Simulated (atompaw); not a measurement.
# thorium (Th) PAW (atompaw): all-electron and pseudo phase curves

atompaw 4.2.0.5 input, output lines left out:

```
Th 90
GGA-PBE scalarrelativistic loggrid 2001 logderivrange -5 5 251
7 7 6 5 0 0
7 1 0
6 2 2
5 3 0
0 0 0
c
c
c
c
c
v
v
c
c
c
c
v
v
c
c
c
v
c
v
3
3.00 2.85 2.85 2.95
n
n
y
3.3
n
y
2.55
n
modrrkj vanderbiltortho sinc
bessel
1.90
2.80
3.00
3.00
3.00
3.00
1.35
3.00
```

The phase is arctan(r·u′/u) with u = r·R(r), unwrapped; energies in Ry, scanned from -5 to 5 Ry. A pole is an energy at which the radial function vanishes at the test radius. The pseudo phase is shifted by a multiple of π to meet the all-electron one at the reference energy, and phase errors are pseudo minus all-electron; the curves can meet again beyond the range given. Levels narrower than the energy grid can be missing from the lists of poles.

**Question.** For each channel, where are the poles, and over which energies does the pseudopotential scatter like the atom?

**Answer.**

| channel | radius (bohr) | reference energy (Ry) | poles, all-electron | poles, pseudo | unbroken range about the reference energy with phases within 0.05 rad | phase error 1 Ry above the reference energy (rad) |
| --- | --- | --- | --- | --- | --- | --- |
| s | 3.02 | -0.32 | -3.29, 2.64 | -3.29, 1.89 | below 0.2 | -0.067 |
| p | 3.02 | -0.09 | -1.44, 4.41 | -1.44, 4.09 | the whole range | -0.005 |
| d | 3.02 | -0.23 | 0.86 | 0.82 | below 2.7 | -0.008 |
| f | 3.02 | -0.28 | -0.13, 3.96 | -0.13, 3.69 | below 1.3 | -0.018 |

Phases in the s channel:

```
E (Ry)  all-electron  pseudo
 -5.00         1.395   1.387
 -4.76         1.387   1.378
 -4.52         1.377   1.368
 -4.28         1.363   1.354
 -4.04         1.343   1.333
 -3.80         1.303   1.291
 -3.56         1.130   1.109
 -3.32        -1.532  -1.533
 -3.08        -1.698  -1.704
 -2.84        -1.742  -1.749
 -2.60        -1.769  -1.777
 -2.36        -1.791  -1.800
 -2.12        -1.814  -1.823
 -1.88        -1.839  -1.848
 -1.64        -1.869  -1.878
 -1.40        -1.906  -1.915
 -1.16        -1.955  -1.963
 -0.92        -2.023  -2.029
 -0.68        -2.126  -2.129
 -0.44        -2.294  -2.295
 -0.20        -2.599  -2.601
  0.04        -3.131  -3.156
  0.28        -3.727  -3.787
  0.52        -4.108  -4.175
  0.76        -4.315  -4.382
  1.00        -4.437  -4.503
  1.24        -4.516  -4.582
  1.48        -4.571  -4.640
  1.72        -4.613  -4.685
  1.96        -4.645  -4.722
  2.20        -4.672  -4.755
  2.44        -4.695  -4.786
  2.68        -4.715  -4.816
  2.92        -4.734  -4.847
  3.16        -4.752  -4.881
  3.40        -4.769  -4.918
  3.64        -4.786  -4.962
  3.88        -4.804  -5.016
  4.12        -4.824  -5.086
  4.36        -4.846  -5.181
  4.60        -4.871  -5.320
  4.84        -4.901  -5.531
```

Time and hardware: the atompaw run behind this took 15 s on one thread (processor not recorded).
